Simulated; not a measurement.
Q: No92+, 10 electrons, occupied as [Ne]. Method: Dirac Kohn-Sham, LB94 model potential, spin-unpolarised, spherical densities, finite nucleus; Fermi nuclear charge, rms radius 5.9 fm (estimated from 0.836 A^(1/3) + 0.57 fm); computed with a radial shooting solver on a logarithmic mesh with Libxc functionals. Some entries of the table are withheld. Estimate them.

orbital,occ.,eigenvalue (Ry),<r> (bohr),r(max) (bohr)
1s1/2,2,-11794.10,(1),(2)
2s1/2,2,-2875.932,0.04721,0.04083
2p1/2,2,(3),0.03744,(4)
2p3/2,4,(5),0.04877,(6)
3s1/2,0,-1185.940,0.1160,0.1112
3p1/2,0,-1169.020,(7),(8)
3p3/2,0,-1028.231,(9),(10)

A: 
(1) 1s1/2 <r> (bohr): 0.01159
(2) 1s1/2 r(max) (bohr): 0.006625
(3) 2p1/2 eigenvalue (Ry): -2823.946
(4) 2p1/2 r(max) (bohr): 0.02797
(5) 2p3/2 eigenvalue (Ry): -2329.737
(6) 2p3/2 r(max) (bohr): 0.03818
(7) 3p1/2 <r> (bohr): 0.1069
(8) 3p1/2 r(max) (bohr): 0.1013
(9) 3p3/2 <r> (bohr): 0.1236
(10) 3p3/2 r(max) (bohr): 0.1187

Cost: the run behind this took 0.08 s on one thread (processor not recorded).
